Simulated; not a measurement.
Reactions of C4H7NO (`COCCC#N`).

Gas-phase electronic energies from the program, PBE0-D4/def2-TZVP geometries. CBS: MP2 limit from def2 TZ/QZ plus the TZ coupled-cluster correction, frozen cores. This one scheme is used for every species, atoms too. For atomizations the MP2-based limit and the directly extrapolated one differ by several kJ/mol either way, and by 10 to 25 for some Ge, Se and Sn compounds, so smaller differences from it don't rank the levels. Open shells (•) are unrestricted, without spin–orbit coupling. Spin–orbit coupling would lower the free atoms: a little for C, O. def2 core potentials past Kr. Bonds to Se, Sn are less sure, by a few kJ/mol each and by 10 to 20 or more in all where they break to atoms, as the def2 sets lack core-valence functions. Scalar relativity is left out up to krypton. Each species was taken in one conformer, which may not be the lowest.

(1) Order these by ΔE at CCSD(T)/CBS, lowest first. (Best estimate.)
A. `COCCC#N` + CH₃OH → `COCCOC` + `C#N`
B. `COCCC#N` → 4 C• + 7 H• + N• + O•
C. `COCCC#N` → `C#CCNCO`
D. `COCCC#N` + H₂O → `N#CCCO` + CH₃OH
E. `COCCC#N` → `O=C1CCCN1`
F. `COCCC#N` + H₂Se → `N#CC[SeH]` + dimethyl ether
G. `COCCC#N` + `[SH][SnH3]` → `C[S][SnH3]` + `N#CCCO`

Largest T1 diagnostic: 0.014, for `C#N`.

Results:

(1) E (-132.2 kJ/mol), G (-23.7 kJ/mol), D (+21.1 kJ/mol), F (+31.7 kJ/mol), A (+63.6 kJ/mol), C (+130.8 kJ/mol), B (+5396.9 kJ/mol).

Wall times of runs on species here (3 to 16 atoms): PBE0-D4/def2-TZVP relaxation (13 runs), 0.8 to 39 s each on 2 to 4 threads, plus one NVIDIA H100 GPU for one of the runs; PBE0-D4/def2-TZVP vibrational analysis (12 runs), 0.8 s to 3.6 min each on 2 to 4 threads, plus one NVIDIA H100 GPU for one of the runs. They ran on various AMD EPYC, Arm Neoverse and Intel Xeon processors (where recorded). Some hosts and some GPUs were shared, and the program was a development build.
